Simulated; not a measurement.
Neutral copernicium inside a hard spherical wall (all orbitals vanish at R), configuration held at [Rn] 5f14 6d10 7s2 and not refilled when levels cross. Method: scalar-relativistic Kohn-Sham, LDA (Slater exchange, Perdew-Wang correlation), spin-polarised, spherical densities, finite nucleus; Fermi nuclear charge, rms radius 6.07 fm (estimated from 0.836 A^(1/3) + 0.57 fm); computed with a radial shooting solver on a logarithmic mesh with Libxc functionals. Eigenvalues in eV for spin up, with the zero of energy where the potential of the charges vanishes at infinity; a dash marks a level that is unbound or too diffuse for the functional's potential to be trusted. A positive occupied level is held by the wall or, in an anion where self-interaction has pushed it up, behind a barrier. The pressure on the wall is -dE/dV.

R (bohr)	E (hartree)	kinetic (hartree)	e(5f)	e(6p)	e(7s)	e(6d)	e(7p, empty)	e(7d, empty)	pressure (GPa)
free	-46886.9235	62011.063	-72.722	-61.499	-9.550	-8.331	-0.961	-	0
15	-46886.9235	62011.063	-72.722	-61.499	-9.550	-8.331	-0.955	1.618	< 0.0001
10	-46886.9234	62011.063	-72.720	-61.497	-9.548	-8.329	-0.858	3.183	0.000684
7	-46886.9210	62011.092	-72.603	-61.383	-9.450	-8.225	-0.163	6.667	0.192
6	-46886.9108	62011.190	-72.278	-61.070	-9.169	-7.943	0.798	9.741	1.34
3.5	-46886.0366	62016.239	-62.782	-52.453	0.658	0.200	19.328	45.723	310
3	-46884.6347	62023.041	-54.309	-45.161	11.566	7.945	37.194	73.401	1170
2.5	-46880.4764	62041.758	-37.847	-31.192	37.715	24.592	77.104	128.65	5280
2	-46865.8882	62102.964	-2.789	0.981	110.68	66.643	177.92	254.61	31500

Cost: 9 timed runs behind this took 0.44 to 0.52 s of wall time each (median 0.45 s), on one thread of Arm Neoverse N1. The hosts were shared with other jobs, which can slow a run.
